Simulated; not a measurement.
C₂H₇Si, charge +1, singlet, at a GFN2-xTB geometry (a state made from the parent by changing its charge). Base run: HF/6-31G* in the program.

The input:
Input:
```yaml
crystal:
  periodic: [false, false, false]
  atoms:
    - {symbol: C, position_ang: [-1.62624337, 0.42156134, 0.24093398]}
    - {symbol: Si, position_ang: [-0.01517533, -0.46770443, -0.11314381]}
    - {symbol: C, position_ang: [1.64961158, 0.38961387, -0.04419203]}
    - {symbol: H, position_ang: [-1.75531671, 1.28942386, -0.40852102]}
    - {symbol: H, position_ang: [-2.49438178, -0.22638763, 0.09746173]}
    - {symbol: H, position_ang: [-1.66131237, 0.78933846, 1.26805999]}
    - {symbol: H, position_ang: [-0.05043763, -1.88106441, -0.45682353]}
    - {symbol: H, position_ang: [2.13026988, 0.40874414, -1.02434443]}
    - {symbol: H, position_ang: [2.33849013, -0.12300738, 0.63050550]}
    - {symbol: H, position_ang: [1.56493392, 1.42376383, 0.29722346]}
basis:
  gaussian:
    orbitals: 6-31G*
hamiltonian:
  xc: hf
total_charge: 1
```

The bond that is stretched is that between atoms 9 and 3. A test that says stable can miss a lower solution.

Each row names what was changed in the base input (with any setting that the change needs).

```tsv
change	ΔE vs base (kcal/mol)	<S^2>	stability test says
base	0.000	0.000	minimum (restricted orbitals)
spin_polarized = on; lower_state_search = off	0.000	0.000	undecided (no full test)
spin_polarized = on; lower_state_search = standard	0.000	0.000	minimum
bond × 1.25	19.80	0.000	minimum (restricted orbitals)
spin_polarized = on; lower_state_search = off; bond × 1.25	19.80	0.000	undecided (no full test)
spin_polarized = on; lower_state_search = standard; bond × 1.25	19.80	0.000	minimum
bond × 1.5	52.52	0.000	minimum (restricted orbitals)
spin_polarized = on; lower_state_search = off; bond × 1.5	52.52	0.000	undecided (no full test)
spin_polarized = on; lower_state_search = standard; bond × 1.5	52.52	0.000	minimum
bond × 1.8	89.9	0.000	minimum (restricted orbitals)
spin_polarized = on; lower_state_search = off; bond × 1.8	89.9	0.000	undecided (no full test)
spin_polarized = on; lower_state_search = standard; bond × 1.8	77.6	0.608	minimum
bond × 2.2	130.1	0.000	minimum (restricted orbitals)
spin_polarized = on; lower_state_search = off; bond × 2.2	130.1	0.000	undecided (no full test)
spin_polarized = on; lower_state_search = standard; bond × 2.2	87.1	0.898	minimum
bond × 3.0	180.7	0.000	minimum (restricted orbitals)
spin_polarized = on; lower_state_search = off; bond × 3.0	180.7	0.000	undecided (no full test)
spin_polarized = on; lower_state_search = standard; bond × 3.0	90.2	1.003	minimum
```

Where a bond breaks into two radicals, a solution with restricted orbitals usually stops being the lowest and lies too high; an unrestricted one lies lower at the price of spin contamination, which <S^2> shows.
